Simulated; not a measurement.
Values are calculated unless marked as measured or tabulated.
All-electron atom: Np I in [Rn] 5f(up 2, down 2) 7s(up 0.5, down 0.5) 6d(up 1, down 1) (fractional occupations, a model configuration).

Level of theory: scalar-relativistic Kohn-Sham, PBEsol, spin-polarised, spherical densities, point nucleus (a radial shooting solver on a logarithmic mesh with Libxc functionals).

Energy parts (eV):
total: -782606.93
kinetic: 925977.15
electron-nucleus: -1986426.79
Hartree: 290748.48
exchange-correlation: -12905.77

Orbitals (lengths in bohr, moments of r in powers of bohr; r(max) is where P^2 peaks):
| orbital | occ. | eigenvalue (eV) | r(max) | <r^4> |
|---|---|---|---|---|
| 1s | 2 | -119191.2 | 0.007955 | 1.842e-07 |
| 2s | 2 | -22378.49 | 0.04746 | 0.00002511 |
| 2p | 6 | -18508.30 | 0.04071 | 0.00002318 |
| 3s | 2 | -5670.499 | 0.1345 | 0.0008859 |
| 3p | 6 | -4599.796 | 0.1376 | 0.001067 |
| 3d | 10 | -3689.845 | 0.1125 | 0.0008251 |
| 4s | 2 | -1454.452 | 0.2993 | 0.01782 |
| 4p | 6 | -1105.068 | 0.3206 | 0.02493 |
| 4d | 10 | -759.9857 | 0.3235 | 0.03123 |
| 4f | 14 | -396.0647 | 0.2803 | 0.03539 |
| 5s | 2 | -325.1854 | 0.6201 | 0.3167 |
| 5p | 6 | -216.4817 | 0.6899 | 0.5252 |
| 5d | 10 | -103.7990 | 0.7788 | 1.073 |
| 5f | 4 | -3.4896 | 1.018 | 17.48 |
| 6s | 2 | -49.1583 | 1.316 | 7.648 |
| 6p | 6 | -23.2322 | 1.578 | 19.64 |
| 6d | 2 | -1.8384 | 2.400 | 421.5 |
| 7s | 1 | -4.0232 | 3.449 | 553.5 |

The highest occupied level is 6d at -1.838 eV. The density falls to 0.001 e/bohr^3 at r = 5.21 bohr. Summed over all electrons, <r^2> = 101.2 bohr^2, which gives a Langevin (diamagnetic) susceptibility term of -80.2 x 10^-6 cm^3/mol.

Timing: the calculation behind this took 3 s on one thread (processor not recorded).
